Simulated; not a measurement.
Input:

Input:
```yaml
crystal:
  periodic: [false, false, false]
  atoms:
    - {symbol: C, position_ang: [-1.65691817, -0.79636213, -0.38564540]}
    - {symbol: C, position_ang: [-0.52278099, 0.04773370, 0.19469952]}
    - {symbol: C, position_ang: [-0.46619912, 1.43026824, -0.45296424]}
    - {symbol: C, position_ang: [0.80136404, -0.68756656, 0.04906601]}
    - {symbol: O, position_ang: [1.82004174, 0.05445435, 0.71634923]}
    - {symbol: H, position_ang: [-2.61685148, -0.29235873, -0.26218020]}
    - {symbol: H, position_ang: [-1.72504826, -1.77093654, 0.10270601]}
    - {symbol: H, position_ang: [-1.50946393, -0.96629567, -1.45591552]}
    - {symbol: H, position_ang: [-0.69727634, 0.17533522, 1.26861938]}
    - {symbol: H, position_ang: [-0.31107238, 1.34253724, -1.53252840]}
    - {symbol: H, position_ang: [0.35026452, 2.02193010, -0.04104718]}
    - {symbol: H, position_ang: [-1.40035727, 1.97263530, -0.29401560]}
    - {symbol: H, position_ang: [0.71345967, -1.69213926, 0.48169695]}
    - {symbol: H, position_ang: [1.04011140, -0.80010022, -1.01781706]}
    - {symbol: H, position_ang: [2.66310579, -0.39068173, 0.58875250]}
basis:
  gaussian:
    orbitals: def2-TZVPD
hamiltonian:
  xc: {name: r2SCAN}
total_charge: 1
magnetization: {spin_polarized: true, initial_magnetization: 1}
```

Q: What final total energy does it print?

A: -233.25104 Eh (r2SCAN/def2-TZVPD). The basis has 278 functions.
